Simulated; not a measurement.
Series: metal phthalocyanines. Gas-phase values, no solvent. Each species was relaxed from one start; no search for lower structures was made at this level. Multiplicities of some members were assumed. In the def2 sets, heavy atoms carry core potentials.

All values below come from PBE0-D3(BJ)/def2-SVP // PBE-D3(BJ)/def2-SVP. All candidates: neutral, multiplicity 1.

- HOMO: -5.37 eV
- dipole moment: 0.00 D
- LUMO: -3.00 eV

Identify which member has these values.
A) chlorogallium phthalocyanine
B) Zn phthalocyanine
C) hexadecafluoro Zn phthalocyanine
D) titanyl phthalocyanine

B, Zn phthalocyanine. The others give hexadecafluoro Zn phthalocyanine: -6.15 eV, 0.00 D, -3.90 eV; chlorogallium phthalocyanine: -5.54 eV, 3.18 D, -3.23 eV; titanyl phthalocyanine: -5.54 eV, 3.09 D, -3.22 eV
